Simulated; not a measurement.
Abridged output of a molecular run:

```
Functional definition: HF
1770 factors; integrals over basis functions are off by at most 1.1e-3 eV
mean field evaluation 1: about -15089.0462 eV, gradient 3.6e1 eV
mean field evaluation 2: about -15089.3290 eV, gradient 3.7e1 eV
mean field evaluation 4: about -15092.8554 eV, gradient 4.9e0 eV
mean field evaluation 8: about -15092.9392 eV, gradient 3.0e-1 eV
mean field -15092.93951891 eV, -554.6552969579 hartree, gradient 2.9e-6 eV, S^2 0.000000; 0 other end points of the search recorded, 0 dependent functions left out
10 core orbitals not correlated: weight in the atoms' cores, before any rotation towards them, 1.000 or more for the frozen orbitals, at most 0.000 for the correlated occupied ones
reference -15092.93951891 eV, -554.6552969579 hartree; 17, 17 occupied and 268, 268 virtual orbitals, 1770 factors
second order -26.35054386 eV of doubles, -0.00000000 eV of singles
cycle   1  -27.03318633 eV  change   -6.8e-1 eV  update   1.2e-1
cycle   2  -27.75484988 eV  change   -7.2e-1 eV  update   3.8e-2
cycle   3  -27.93503970 eV  change   -1.8e-1 eV  update   2.2e-2
cycle   4  -27.91668404 eV  change    1.8e-2 eV  update   6.1e-3
cycle   5  -27.91206615 eV  change    4.6e-3 eV  update   3.2e-3
cycle   6  -27.91415929 eV  change   -2.1e-3 eV  update   1.1e-3
cycle   7  -27.91369306 eV  change    4.7e-4 eV  update   4.5e-4
cycle   8  -27.91348755 eV  change    2.1e-4 eV  update   1.9e-4
cycle   9  -27.91362560 eV  change   -1.4e-4 eV  update   9.6e-5
cycle  10  -27.91363217 eV  change   -6.6e-6 eV  update   4.4e-5
cycle  11  -27.91360999 eV  change    2.2e-5 eV  update   2.0e-5
perturbative correction -0.99055585 eV, -0.0364022560 hartree
Total energy: -15121.84368474 eV, -555.7175054604 hartree
```

Its atoms:

```xyz
13

B     2.055   -0.444   -1.319
O     1.118   -0.028   -0.440
C     0.394   -0.932    0.338
F     0.929   -0.908    1.626
B    -1.098   -0.476    0.637
Si   -1.632    1.456    0.474
H     2.641    0.402   -1.923
H     2.247   -1.620   -1.470
H     0.542   -1.948   -0.046
H    -1.853   -1.335    0.983
H    -1.966    1.659   -0.968
H    -0.534    2.389    0.837
H    -2.842    1.785    1.273
```

Problem. Which basis set was used?
A. def2-TZVPP
B. def2-SVPD
C. cc-pV(Q+d)Z
D. def2-TZVPPD

Solution. A. It gives 295 functions.

Problem. Write the keys of the input that set method, charge and spin (a neutral closed shell needs none for the last two).

Solution. 
```yaml
correlation: {method: ccsd_t}
```

Wall time of a run on this molecule (13 atoms): CCSD(T)/def2-TZVPP single point, 19 min. It ran on 4 threads of Arm Neoverse V1. The host was shared, so the time is rough. The program was a development build.
